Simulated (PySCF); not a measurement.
Calculation: B3LYP-D3(BJ)/def2-TZVP // PBE0-D4/def2-TZVP (PySCF 2.14.0). Isolated molecules, 0 K electronic values unless said otherwise. One relaxed conformer stands for a flexible species; it need not be the lowest. B3LYP has the VWN-RPA correlation part, as in Gaussian. Delta-SCF ions had no search for a lower state. Excitations are Tamm–Dancoff values on a coarser integration grid. The basis has no diffuse functions, so Rydberg states are missing or too high.

Reference species (SMILES): `C=N[SiH2]N` (neutral, multiplicity 1).

LUMO: -1.05 eV
vertical ionisation energy (Delta-SCF): 9.05 eV
HOMO: -6.75 eV
T1 excitation (TDA): 3.47 eV

Changed species: `N/C=[SiH]\N`.

Question: What does the change do to the LUMO, vertical ionisation energy (Delta-SCF), HOMO and T1 excitation (TDA)?

Answer: the LUMO decreases by 0.10 eV, to -1.15 eV; the vertical ionisation energy (Delta-SCF) decreases by 2.07 eV, to 6.98 eV; the HOMO goes up by 1.97 eV, to -4.78 eV; the T1 excitation (TDA) falls by 1.93 eV, to 1.54 eV.
